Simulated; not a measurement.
The chromium ion Cr2+, configuration [Ar] 3d4.

All-electron calculation, non-relativistic Kohn-Sham, LDA (Slater exchange, VWN5 correlation), spin-polarised, spherical densities, point nucleus; open shells are filled with parallel spins first. Program: a radial shooting solver on a logarithmic mesh with Libxc functionals.

Energy parts (hartree):
| part | energy |
|---|---|
| total | -1041.29870 |
| kinetic | 1039.97150 |
| electron-nucleus | -2459.87687 |
| Hartree | 424.45676 |
| exchange-correlation | -45.85009 |

Orbitals (lengths in bohr, moments of r in powers of bohr; r(max) is where P^2 peaks):
orbital	occ.	eigenvalue (hartree)	r(max)
1s down	1	-214.6458	0.04232
1s up	1	-214.6457	0.04232
2s up	1	-24.91325	0.2467
2s down	1	-24.85011	0.2465
2p up	3	-21.31823	0.1988
2p down	3	-21.26987	0.1986
3s up	1	-3.47968	0.7830
3s down	1	-3.33410	0.7838
3p up	3	-2.47918	0.7977
3p down	3	-2.33655	0.7991
3d up	4	-0.90069	0.8092
3d down	0	-0.76984	0.8202
4s up	0	-0.70039	2.327
4s down	0	-0.64369	2.407
4p up	0	-0.50467	2.698
4p down	0	-0.46353	2.839

The highest occupied level is 3d up at -24.509 eV. The spin density at the nucleus is -0.773 e/bohr^3 (1s -0.038, 2s -1.267, 3s 0.533), a Fermi contact field of -40.5 T. Summed over all electrons, <r^2> = 16.56 bohr^2, which gives a Langevin (diamagnetic) susceptibility term of -13.1 x 10^-6 cm^3/mol. Virial ratio -V/T = 2.00128. The density falls to 0.001 e/bohr^3 at r = 3.08 bohr. The electron density at the nucleus is 9274 e/bohr^3. Spin moment in Bohr magnetons: 4. For comparison, the ionisation energy in NIST's Atomic Spectra Database is 30.96 eV (measured). In exact Kohn-Sham theory the highest level is minus the ionisation energy, but local and semilocal functionals leave it too shallow, through self-interaction and a potential that decays too fast; potentials with the right tail come closer.

The calculation behind this needed 0.12 s (wall time) on one thread (processor not recorded).
